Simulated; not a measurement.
Reactions of CH₇FOSi₂ (`O[SiH2][SiH2]CF`).

Gas-phase electronic energies from the program, PBE0-D4/def2-TZVP geometries. CBS: MP2 limit from def2 TZ/QZ plus the TZ coupled-cluster correction, frozen cores. This one scheme is used for every species. No spin–orbit coupling; open shells (•) take unrestricted orbitals. For Br outer-core shells are correlated without core-valence functions, which leaves a few kJ/mol of doubt a bond. Scalar relativity is left out up to krypton. One conformer a species, not always the lowest.

Question: Order these by ΔE at CCSD(T)/CBS, lowest first. (Estimate.)
A. `O[SiH2][SiH2]CF` → `C[SiH2][SiH](O)F`
B. `O[SiH2][SiH2]CF` + HBr → `FCBr` + `O[SiH2][SiH3]`
C. `O[SiH2][SiH2]CF` + H–F → `FC[SiH2]F` + `O[SiH3]`
D. `O[SiH2][SiH2]CF` → `[CH2]F`• + `O[SiH2][SiH2]`•
E. `O[SiH2][SiH2]CF` + H₂ → `FC[SiH2][SiH3]` + H₂O
F. `O[SiH2][SiH2]CF` + H–F → `FC[SiH2][SiH2]F` + H₂O
G. `O[SiH2][SiH2]CF` + `O[SiH3]` → `O[SiH2][SiH2]O[SiH3]` + `CF`
H. `O[SiH2][SiH2]CF` → `FC[SiH3]` + `O[SiH]`

Answer: A (-272.9 kJ/mol), C (-137.1 kJ/mol), G (-121.7 kJ/mol), F (-44.1 kJ/mol), B (+29.2 kJ/mol), E (+52.6 kJ/mol), H (+174.2 kJ/mol), D (+345.7 kJ/mol).

Largest T1 diagnostic: 0.016, for `O[SiH]`.

Wall times of runs on species here (2 to 13 atoms): PBE0-D4/def2-TZVP relaxation (18 runs), 0.15 s to 3.7 min each; PBE0-D4/def2-TZVP vibrational analysis (16 runs), 0.15 s to 4.6 min each. They ran on 2 to 4 threads of various AMD EPYC and Arm Neoverse processors (where recorded). Some hosts were shared, so the times are rough. The program was a development build.
